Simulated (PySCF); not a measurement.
Isomers C$_{7}$H$_{11}$NOSi:

A. `O=CNC1=C[SiH2][C@H]2C[C@@H]1C2`
B. SMILES C=C(C)[SiH2]O/C(C#N)=C/C
C. `CCC1=CC(NC=O)=C[SiH2]1`

Spectrum 1. $^{1}$H NMR (300 MHz, computed): δ 8.40 (s, 1H), 8.15 (d, 1H), 6.46 (br, 1H), 4.51 (m, 2H), 4.43 (m, 1H), 2.63 (q, 2H), 1.30 (t, 3H). $^{13}$C{$^{1}$H} NMR (computed): δ 163.0 (C), 160.2 (C), 158.6 (CH), 143.1 (CH), 97.1 (CH), 31.8 (CH2), 13.7 (CH3).

Spectrum 2. $^{1}$H NMR (300 MHz, computed): δ 6.39 (br s, 1H), 6.18 (br s, 1H), 5.62 (q, 1H), 5.05 (s, 2H), 2.16 (d, 3H), 1.92 (s, 3H). $^{13}$C{$^{1}$H} NMR (computed): δ 143.6 (C), 138.1 (CH2), 135.3 (C), 127.1 (CH), 119.3 (C), 23.7 (CH3), 17.3 (CH3).

Spectrum 3. $^{1}$H NMR (300 MHz, computed): δ 8.14 (d, 1H), 6.08 (br, 1H), 5.09 (m, 1H), 4.58 (m, 2H), 4.32 (t, 1H), 2.72 (m, 2H), 1.81 (m, 1H), 1.77 (m, 2H). $^{13}$C{$^{1}$H} NMR (computed): δ 173.6 (C), 159.0 (CH), 91.3 (CH), 35.7 (CH2), 34.7 (CH), 16.6 (CH).

[PySCF 2.14: GIAO PBE0/pcSseg-1 shieldings; geometry from GFN2-xTB; fast rotation and ring inversion assumed for equivalent nuclei; isolated molecule; non-relativistic; one conformer]

Scale: $^{1}$H (σref 31.72), $^{13}$C (σref 186.93) against TMS (reference shieldings calculated alike). Where no couplings were computed, multiplicities follow the n + 1 count of equivalent neighbours, and m marks all less simple cases (inequivalent or close neighbours, rings, F or P nearby). Acid and N–H amide carbonyl carbons lie up to 10 ppm further downfield in solution (hydrogen bonding). Shifts are as computed. Against solution values, carbons near 30 ppm lie about +3 ppm off and those near 130 ppm about +5 ppm. Of 1309 compounds with measured shifts, 239 miss one by over three times the rms of a fit or turn the order of signals round; such compounds aren't used in these exercises. OH and NH positions are gas-phase values without hydrogen bonding to other molecules.

Problem. Which spectrum belongs to which compound?

Solution. 1–C, 2–B, 3–A.

- Spectrum 1 (C): 7 $^{13}$C signals; δC 163.0 is a fully substituted alkene carbon; δC 160.2 is an alkene carbon bearing nitrogen.
- Spectrum 2 (B): 7 $^{13}$C signals; δC 143.6 is a fully substituted alkene carbon; δC 138.1 is a terminal =CH2 carbon.
- Spectrum 3 (A): 6 $^{13}$C signals; δC 173.6 is an alkene carbon bearing nitrogen; δC 159.0 is an amide carbonyl carbon.

Timing: 3 timed runs behind this (PBE0/pcSseg-1 NMR shielding; inputs of 21 atoms) needed 1.7 to 2.4 min of wall time each, on one thread of Arm Neoverse N1 or Intel Xeon at 2.5 GHz. The hosts were shared with other jobs.
